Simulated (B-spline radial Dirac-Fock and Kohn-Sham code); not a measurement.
## X-ray form factors of nobelium in several charge states

Method: configuration-average Dirac-Fock orbitals. Computed with a radial atomic solver.

Configurations: No⁹⁹⁺ [He] 2s1; No¹⁰⁰⁺ 1s2; No¹⁰¹⁺ 1s1. The first column is f₀ of No⁹⁹⁺, the others are differences from it.

```csv
s (Å⁻¹),No⁹⁹⁺,Δ No¹⁰⁰⁺,Δ No¹⁰¹⁺
0,3.000,-1.000,-2.000
0.1,3.000,-1.000,-2.000
0.2,2.999,-0.999,-1.999
0.3,2.998,-0.998,-1.998
0.4,2.997,-0.997,-1.997
0.5,2.995,-0.995,-1.995
0.7,2.989,-0.991,-1.990
0.9,2.982,-0.985,-1.984
1.1,2.974,-0.977,-1.976
1.4,2.958,-0.963,-1.961
```
